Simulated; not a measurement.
The numbers below are computed, except where a source is named.
Ac2+, 87 electrons, occupied as [Rn] 7s0.75 6d0.25 (fractional occupations, a model configuration). Code: a radial shooting solver on a logarithmic mesh with Libxc functionals. Model: Dirac Kohn-Sham, PW91, spin-unpolarised, spherical densities, finite nucleus; open shells are shared between the two j in proportion to 2j + 1; Fermi nuclear charge, rms radius 5.6697 fm.

Normalised radial functions P(r) = r R(r) (large component), r in bohr:

r           6d5/2    7p1/2
0.002425   0.0000   0.0080
0.00334    0.0001   0.0112
0.004637   0.0003   0.0160
0.006385   0.0007   0.0226
0.008864   0.0017   0.0318
0.01221    0.0039   0.0430
0.01681    0.0087   0.0550
0.02334    0.0189   0.0634
0.03214    0.0376   0.0595
0.04461    0.0685   0.0325
0.06143    0.1068  -0.0190
0.0846     0.1341  -0.0743
0.1174     0.1112  -0.0820
0.1617     0.0079  -0.0030
0.2245    -0.1390   0.1075
0.3092    -0.1863   0.0974
0.4258    -0.0339  -0.0669
0.5911     0.2216  -0.1852
0.814      0.2988  -0.0456
1.13       0.0538   0.2267
1.556     -0.3449   0.2770
2.16      -0.6257  -0.0224
2.975     -0.6176  -0.4153
4.097     -0.4005  -0.5664
5.687     -0.1602  -0.3952
7.832     -0.0355  -0.1422
10.87     -0.0029  -0.0199
14.97     -0.0001  -0.0010

6d5/2: eigenvalue -13.844 eV, 3 radial nodes at r = 0.165, 0.445, 1.18 bohr, <r> = 2.96 bohr, 90 % of the charge inside 4.39 bohr. 7p1/2 (empty): eigenvalue -10.930 eV, 5 radial nodes at r = 0.0553, 0.163, 0.380, 0.860, 2.12 bohr, <r> = 4.39 bohr, 90 % of the charge inside 6.25 bohr.

Time and hardware: the run behind this took 0.28 s on one thread (processor not recorded).
